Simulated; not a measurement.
Two members of one family (Series (H2AlX)2), computed with an electronic-structure code in the gas phase. Binding counts from free atoms in the multiplicity of their measured ground term, without zero-point energy. A dash marks a value that wasn't run or was left out as unsound. The structures are stationary points that may keep the symmetry of their start. Remarks come from the PBE and PBE0 runs and from stability tests at other levels; not every state was tested. HOMO above LUMO (over both spins in singlets and doublets, within one spin in higher multiplets; at PBE or PBE0), or a gap under 0.15 eV within one spin, warns that the state may not be the lowest or that an electron is smeared out.

First: (H2Al-mu-Me)2 (singlet, charge 0, PBE-D4/def2-SVP geometry).

```xyz
14

Al    0.0795   -1.0400    0.7761
H    -1.1515   -1.3570    1.7422
H     1.4045   -1.9295    0.7069
C    -0.8354   -0.9339   -1.1664
Al   -0.0762    1.0392   -0.7771
H    -1.3990    1.9333   -0.7146
H     1.1585    1.3498   -1.7422
C     0.8329    0.9342    1.1676
H    -0.6184   -0.6324   -2.2176
H    -0.5197   -2.0031   -1.1912
H    -1.9348   -0.9149   -1.0351
H     0.6152    0.6305    2.2180
H     0.5118    2.0023    1.1947
H     1.9324    0.9215    1.0387
```

| level | HOMO (eV) | LUMO (eV) | gap (eV) | vertical triplet (eV) | binding per atom (eV) |
| --- | --- | --- | --- | --- | --- |
| PBE-D4/def2-TZVP | -6.90 | -0.93 | 5.98 | 5.92 | 3.26 |
| r2SCAN-D4/def2-TZVP | -7.21 | -0.45 | 6.76 | 6.34 | 3.28 |
| PBE0-D4/def2-TZVP | -8.17 | -0.17 | 8.00 | – | 3.25 |
| PBE0-D4/def2-TZVPD | -8.18 | -0.37 | 7.80 | – | 3.25 |
| LC-ωPBE/def2-TZVP | -10.97 | 1.80 | 12.77 | – | 3.25 |

Remarks: gap within one spin near zero at PBE or PBE0 (triplet).

Second: (H2Al-mu-OMe)2 (singlet, charge 0, PBE-D4/def2-SVP geometry).

```xyz
16

Al    0.6524    0.8309   -0.9719
H    -0.0501    2.1985   -1.4176
H     2.0585    0.3612   -1.5761
O    -0.4812   -0.6718   -0.8982
C    -0.6100   -1.7107   -1.8688
Al   -0.6501   -0.8306    0.9712
H     0.0544   -2.1986    1.4158
H    -2.0567   -0.3610    1.5762
O     0.4815    0.6731    0.8973
C     0.6085    1.7095    1.8700
H     0.1871   -1.6204   -2.6360
H    -1.5994   -1.6498   -2.3705
H    -0.5119   -2.7045   -1.3844
H     1.5527    1.5912    2.4413
H    -0.2470    1.6804    2.5774
H     0.6114    2.7026    1.3743
```

**Question.** Estimate the same table for the second.

**Answer.** 
```csv
level,HOMO (eV),LUMO (eV),gap (eV),vertical triplet (eV),binding per atom (eV)
PBE-D4/def2-TZVP,-6.39,-1.24,5.14,5.03,3.66
r2SCAN-D4/def2-TZVP,-6.71,-0.85,5.86,5.43,3.66
PBE0-D4/def2-TZVP,-7.68,-0.45,7.23,5.82,3.62
PBE0-D4/def2-TZVPD,-7.69,-0.58,7.11,–,3.62
LC-ωPBE/def2-TZVP,-10.43,1.57,12.00,–,3.63
```

Wall-clock times with 14 to 16 atoms in the input: LC-wPBE/def2-TZVP single point (2 runs), 1.3 to 4.4 s each; PBE-D4/def2-TZVP single point (5 runs), 1.3 to 8.5 s each; PBE0-D4/def2-TZVP single point (6 runs), 1.4 to 24 s each; PBE0-D4/def2-TZVPD single point (4 runs), 2.3 to 44 s each; r2SCAN-D4/def2-TZVP single point (5 runs), 1.7 to 32 s each; PBE-D4/def2-SVP relaxation (2 runs), 9.5 to 12 s each. They ran on 4 threads of AMD EPYC 9R45 or Intel Xeon at 2.5 GHz. Launch command of the longest: `dft run in.yaml --threads 4 --pin off --events-out ev --progress --plain --max-ram 3916MiB`. Each time covers all that its run computed. The hosts were shared, so the times are rough. The program was a development build.
